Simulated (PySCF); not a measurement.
C₂ClO₂Pt, charge +1, triplet, geometry from GFN2-xTB of the parent state (such geometries of metal compounds can be far from the true shape) (the multiplicity is a formal guess) (core potentials on Pt).

Input for PySCF:
```python
from pyscf import gto, scf, dft

mol = gto.M(
    atom='''
Pt    0.00371783   -0.11568907    0.14753649
Cl   -1.93109576   -0.88150464   -0.35251612
O    -0.03880260    1.92335380   -1.90394946
C    -0.07715069    1.69516656   -0.78325718
O     2.83352493   -0.13392077    1.20667018
C     1.77396054   -0.07952286    0.79378428
''',
    basis='def2-svp',
    ecp={'Pt': 'def2-svp'},
    charge=1,
    spin=2,
    verbose=4,
)

mf = dft.UKS(mol)
mf.xc = 'pbe0'
mf = mf.density_fit(auxbasis='def2-universal-jkfit')
mf.kernel()
```

**Question.** Give the Mulliken (on the basis functions themselves) charges in atom order at the level PySCF with DF-PBE0/def2-SVP.

**Answer.** Pt1 0.47, Cl2 0.15, O3 0.06, C4 0.10, O5 0.09, C6 0.13

**Question.** Give the number of basis functions at the level DF-PBE0/def2-SVP.

**Answer.** 106

**Question.** Estimate the HOMO energy that DF-PBE0/def2-SVP returns for this input.

**Answer.** -13.37 eV

**Question.** What is the computed nuclear repulsion energy (DF-PBE0/def2-SVP)?

**Answer.** 320.6838 Eh

**Question.** What is the computed <S^2> (DF-PBE0/def2-SVP)?

**Answer.** 2.012

**Question.** What total energy does DF-PBE0/def2-SVP give?

**Answer.** -805.1548 Eh

These values belong to the state on which the SCF converged, which isn't shown to be the lowest.

**Question.** Roughly what does it cost on one core?

**Answer.** very roughly 23 core-seconds.
